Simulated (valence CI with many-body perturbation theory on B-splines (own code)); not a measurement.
**Valence orbitals of Bh42+**

Method: relativistic CI+MBPT: five valence electrons over a frozen Dirac-Fock core [Kr] 4d10 4f14, a basis of 9 s, 9 p, 8 d, 6 f, 3 g, 1 h functions for each j, with the one-electron correlation potential Σ1, the two-electron term Σ2, the three-electron term Σ3, Breit, model QED; selected CI, second order for the rest (own B-spline code, finite nucleus).

No measured spectrum was set against this ion. As an estimate, large intervals hold to a few tenths of a per cent, small ones and those within an open d or f shell to about a per cent. The list stops below the first excitations out of the core. The start configuration was taken from a lighter ion of the sequence.

These are the spectroscopic orbitals of the CI (the correlating ones are not listed), shaped by the core and the other valence electrons. h is the expectation value of the core's Dirac-Fock operator, without the valence repulsion; Σ1 is computed up to l = 3 at one energy for each symmetry, that of its lowest orbital but kept below the first core excitation, so for empty shells it is not the orbital's own correlation shift; Breit and QED include the response of the core.

```
Orbital  h (hartree)  Σ1 (cm⁻¹)  Breit (cm⁻¹)  QED (cm⁻¹)  ⟨r⟩ (bohr)
  5s1/2      -78.361     -27623         19736       14679      0.4656
  6s1/2      -48.389      -9625          9057        6842      0.7574
  7s1/2      -32.955      -4659          4824        3727       1.120
  8s1/2       -23.91      -2674          2928        2272       1.550
  5p1/2      -74.597     -28216         29899        2843      0.4703
  6p1/2      -46.453      -9864         13788        1326      0.7720
  7p1/2      -31.839      -4864          7383         736       1.142
  8p1/2      -23.209      -2819          4530         454       1.580
  5p3/2      -67.002     -20038         12724        2976      0.5273
  6p3/2      -42.725      -7775          6161        1455      0.8425
  7p3/2      -29.712      -4019          4102         830       1.226
  8p3/2      -21.878      -2391          2562         520       1.678
  5d3/2      -61.279     -18399         10597        -464      0.5383
  6d3/2      -39.715      -7551          5273        -221      0.8697
  7d3/2      -27.941      -4051          3072        -126       1.267
  5d5/2       -59.93     -16770          7019        85.8      0.5525
  6d5/2      -39.025      -7012          3488        51.0      0.8865
  7d5/2      -27.536      -3785          2087        32.3       1.287
  5f5/2       -52.98     -15148          3748        -555      0.5638
  6f5/2      -35.436      -6642          2023        -292      0.9170
  5f7/2      -52.601     -14433          1940        -311      0.5692
  6f7/2      -35.234      -6314           996        -162      0.9232
  5g7/2      -46.086                     1003        -147      0.5626
  5g9/2      -46.024                      100       -76.5      0.5644
```

Among the shells of the start configuration 5s2 5p3, Σ1 is largest in size for 5p1/2, where it is 0.17 % of h.

Lowest root of each symmetry, sizes in configuration state functions:

```tsv
J	Parity	Roots	Reference	Variational	Second order	Change by selected CI (cm⁻¹)	Change by second order (cm⁻¹)
1/2	even	2	62	21334	274564	-12130	-25
3/2	even	3	104	32748	577209	-13633	-13
5/2	even	3	118	39575	789474	-14228	-20
7/2	even	1	101	25326	703691	-11689	-47
1/2	odd	2	30	20985	287138	-12403	-16
3/2	odd	3	47	19773	482336	-11422	-14
5/2	odd	2	44	25089	797314	-11018	-27
```

The run behind this took 1.9 min (wall time) on one thread of Arm Neoverse V2. The host was shared with other jobs.
